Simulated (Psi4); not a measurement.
C₅H₅Tl, charge +1, doublet, at the geometry of the source list (a state made from the parent by changing its charge; the spin is typed, not shown lowest) (core potentials on Tl); BHHLYP/def2-SV(P) (Psi4 1.11).

Psi4 was given this input:
```
memory 2 GB

molecule mol {
1 2
Tl    1.537400    0.154700   -1.582600
C     0.382000   -1.045200    0.475400
C    -0.632600   -0.904500   -0.495700
C    -0.914500    0.472100   -0.636200
C    -0.074700    1.181700    0.249000
C     0.726300    0.243600    0.936600
H     0.710500   -1.974100    0.908300
H    -1.205500   -1.708200   -0.926300
H    -1.737800    0.889900   -1.189400
H    -0.152100    2.229600    0.481900
H     1.361100    0.460300    1.779000
}

set {
  basis def2-sv(p)
  reference uks
}

energy('bhhlyp')
print_variables()
```

**Question.** Write the output that Psi4 gives for this input, abridged.

**Answer.** 
```
   => Loading Basis Set <=

    Name: DEF2-SV(P)
    Role: ORBITAL
    Keyword: BASIS

    !!!  WARNING: ECP capability is in beta. Please check occupations closely.  !!!

         ---------------------------------------------------------
                                   SCF
               by Justin Turney, Rob Parrish, Andy Simmonett
                          and Daniel G. A. Smith
                              UKS Reference
         ---------------------------------------------------------

  ==> Geometry <==

    Molecular point group: c1
    Full point group: C1

    Geometry (in Angstrom), charge = 1, multiplicity = 2:

       Center              X                  Y                   Z               Mass
    ------------   -----------------  -----------------  -----------------  -----------------
         TL           0.396961415882     0.039970048206    -0.408653054417   204.974427800000
         C           -0.758438584118    -1.159929951794     1.649346945583    12.000000000000
         C           -1.773038584118    -1.019229951794     0.678246945583    12.000000000000
         C           -2.054938584118     0.357370048206     0.537746945583    12.000000000000
         C           -1.215138584118     1.066970048206     1.422946945583    12.000000000000
         C           -0.414138584118     0.128870048206     2.110546945583    12.000000000000
         H           -0.429938584118    -2.088829951794     2.082246945583     1.007825032230
         H           -2.345938584118    -1.822929951794     0.247646945583     1.007825032230
         H           -2.878238584118     0.775170048206    -0.015453054417     1.007825032230
         H           -1.292538584118     2.114870048206     1.655846945583     1.007825032230
         H            0.220661415882     0.345570048206     2.952946945583     1.007825032230

  Running in c1 symmetry.

  Rotational constants: A =      0.14993  B =      0.05049  C =      0.05049 [cm^-1]
  Rotational constants: A =   4494.67936  B =   1513.70432  C =   1513.59539 [MHz]
  Nuclear repulsion =  291.756969064485418

  Charge       = 1
  Multiplicity = 2
  Electrons    = 55
  Nalpha       = 28
  Nbeta        = 27

  ==> Algorithm <==

  SCF Algorithm Type is DF.
  DIIS enabled.
  MOM disabled.
  Fractional occupation disabled.
  Guess Type is SAD.
  Energy threshold   = 1.00e-06
  Density threshold  = 1.00e-06
  Integral threshold = 1.00e-12

  ==> Primary Basis <==

  Basis Set: DEF2-SV(P)
    Blend: DEF2-SV(P)
[...]
      Ntotal   =   54.9999601027 ; deviation = -3.990e-05

   @Spin Contamination Metric:   3.466333119E-02
   @S^2 Expected:                7.500000000E-01
   @S^2 Observed:                7.846633312E-01
   @S   Expected:                5.000000000E-01
   @S   Observed:                5.000000000E-01

    Orbital Energies [Eh]
    ---------------------

    Alpha Occupied:

[...]
      28A     -0.477200

    Alpha Virtual:

[...]
    Beta Occupied:

[...]
    Beta Virtual:

[...]
     106A     56.274809

    Final Occupation by Irrep:
              A
    DOCC [    27 ]
    SOCC [     1 ]
    NA   [    28 ]
    NB   [    27 ]

  @DF-UKS Final Energy:  -365.36727738830206

   => Energetics <=

    Nuclear Repulsion Energy =            291.7569690644854177
    One-Electron Energy =               -1129.2698281465500258
    Two-Electron Energy =                 494.9215314438320661
    DFT Exchange-Correlation Energy =     -22.7759497500695964
    Empirical Dispersion Energy =           0.0000000000000000
    VV10 Nonlocal Energy =                  0.0000000000000000
    Total Energy =                       -365.3672773883020568

  UHF NO Occupations:
  HONO-2 :   26  A 1.9939902
  HONO-1 :   27  A 1.9897668
  HONO-0 :   28  A 1.0000000
  LUNO+0 :   29  A 0.0102332
  LUNO+1 :   30  A 0.0060098
  LUNO+2 :   31  A 0.0004631
  LUNO+3 :   32  A 0.0002327

Computation Completed

Properties will be evaluated at   0.000000,   0.000000,   0.000000 [a0]

Properties computed using the SCF density matrix

 Multipole Moments:

 ------------------------------------------------------------------------------------
     Multipole            Electronic (a.u.)      Nuclear  (a.u.)        Total (a.u.)
 ------------------------------------------------------------------------------------

 L = 1.  Multiply by 2.5417464519 to convert [e a0] to [Debye]
 Dipole X            :         66.3894194          -67.4329128           -1.0434934
 Dipole Y            :          6.7059375           -6.7887982           -0.0828607
 Dipole Z            :        -68.3211102           69.4181991            1.0970889
 Magnitude           :                                                    1.5163602

 ------------------------------------------------------------------------------------

  Variable Map:
  ----------------------------------------------------------------------------
[...]
  Array Variable Map:
  ----------------------------------------------------------------------------
[...]
[...]
```
